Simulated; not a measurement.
Cs, configuration [Xe] 6s1.

Method: Dirac Kohn-Sham, RPBE, spin-unpolarised, spherical densities, finite nucleus; Fermi nuclear charge, rms radius 4.8041 fm; computed with a radial shooting solver on a logarithmic mesh with Libxc functionals.

Energy parts (eV):
| part | energy |
|---|---|
| total | -211985.88 |
| kinetic | 225732.29 |
| electron-nucleus | -515453.23 |
| Hartree | 82987.78 |
| exchange-correlation | -5252.72 |

Orbitals (lengths in bohr, moments of r in powers of bohr):
| orbital | occ. | eigenvalue (eV) | <r^2> | <1/r> |
|---|---|---|---|---|
| 1s1/2 | 2 | -35770.26 | 0.0009250 | 59.40 |
| 2s1/2 | 2 | -5608.972 | 0.01477 | 13.92 |
| 2p1/2 | 2 | -5276.316 | 0.01089 | 13.90 |
| 2p3/2 | 4 | -4924.090 | 0.01216 | 12.73 |
| 3s1/2 | 2 | -1166.168 | 0.1021 | 4.990 |
| 3p1/2 | 2 | -1027.278 | 0.09684 | 4.901 |
| 3p3/2 | 4 | -959.7660 | 0.1047 | 4.612 |
| 3d3/2 | 4 | -715.9519 | 0.08708 | 4.470 |
| 3d5/2 | 6 | -701.6198 | 0.08933 | 4.396 |
| 4s1/2 | 2 | -220.1144 | 0.5449 | 2.034 |
| 4p1/2 | 2 | -170.2771 | 0.5912 | 1.926 |
| 4p3/2 | 4 | -156.5278 | 0.6368 | 1.833 |
| 4d3/2 | 4 | -75.5303 | 0.8034 | 1.599 |
| 4d5/2 | 6 | -73.2477 | 0.8236 | 1.575 |
| 5s1/2 | 2 | -26.6906 | 3.426 | 0.7549 |
| 5p1/2 | 2 | -14.6517 | 4.655 | 0.6455 |
| 5p3/2 | 4 | -13.0296 | 5.113 | 0.6128 |
| 6s1/2 | 1 | -2.0251 | 38.65 | 0.2152 |

The highest occupied level is 6s1/2 at -2.025 eV. The electron density at the nucleus is 2.964e+05 e/bohr^3.

Timing: the calculation behind this needed 0.18 s of wall time on one thread (processor not recorded).
